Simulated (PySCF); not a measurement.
C2H6Al2F4, neutral, multiplicity 1. Atoms are numbered in the order given.

```xyz
14

Al     1.2633     0.0000     0.0041
Al    -1.2633     0.0000     0.0041
C      0.0000     1.6554    -0.0977
H      0.8478     2.1198     0.4454
H     -0.8478     2.1198     0.4454
H      0.0000     2.0532    -1.1246
F      2.0414     0.0000     1.4762
F      2.1698     0.0000    -1.3910
C      0.0000    -1.6554    -0.0977
H     -0.8478    -2.1198     0.4454
H      0.8478    -2.1198     0.4454
H      0.0000    -2.0532    -1.1246
F     -2.0414     0.0000     1.4762
F     -2.1698     0.0000    -1.3910
```

Coordinates come from a r2SCAN-D4/def2-SVP optimisation. The isomer is the one that the SMILES or the coordinates give; other isomers of the formula were not compared.

The numbers are results of PySCF with r2SCAN-D4/def2-SVP, not measurements.

Frequencies are harmonic and unscaled.

```csv
mode,ν (cm⁻¹),IR (km/mol),moving atoms (share of kinetic energy)
1,50,8.2,"F 75 %, C 18 %"
2,108,0.0,F 97 %
3,150,2.7,"F 51 %, H 26 %, Al 22 %"
4,170,0.1,F 95 %
5,170,0.9,"F 38 %, C 36 %, H 25 %"
6,173,0.0,H 85 %
7,184,11.8,"H 64 %, F 22 %, Al 14 %"
8,198,0.1,"H 34 %, C 27 %, F 27 %, Al 12 %"
9,211,0.0,"Al 47 %, H 26 %, F 25 %"
10,232,64.3,"F 63 %, C 13 %, H 12 %, Al 12 %"
11,232,85.6,"F 51 %, Al 22 %, C 21 %"
12,372,0.0,"C 56 %, Al 23 %, H 16 %"
13,377,0.5,"Al 47 %, F 40 %, C 11 %"
14,392,32.6,"H 38 %, C 32 %, Al 20 %, F 11 %"
15,513,0.1,"C 71 %, H 15 %"
16,593,269.6,"C 44 %, Al 42 %, H 12 %"
17,597,0.0,"H 79 %, C 13 %"
18,658,13.8,"H 73 %, C 25 %"
19,665,124.8,"H 69 %, C 27 %"
20,724,16.4,"H 64 %, C 26 %, F 10 %"
21,765,245.1,"F 69 %, Al 30 %"
22,808,1.6,"F 57 %, Al 42 %"
23,931,0.4,"Al 52 %, F 48 %"
24,955,257.9,"Al 53 %, F 41 %"
25,1270,91.5,"H 85 %, C 15 %"
26,1271,0.0,"H 86 %, C 13 %"
27,1406,0.0,H 94 %
28,1412,11.3,H 95 %
29,1419,2.5,H 96 %
30,1426,14.2,H 97 %
31,3004,19.1,H 96 %
32,3005,0.7,H 96 %
33,3069,0.0,"H 91 %, C 9 %"
34,3070,0.7,"H 91 %, C 9 %"
35,3148,0.0,"H 91 %, C 9 %"
36,3148,6.8,"H 91 %, C 9 %"
```
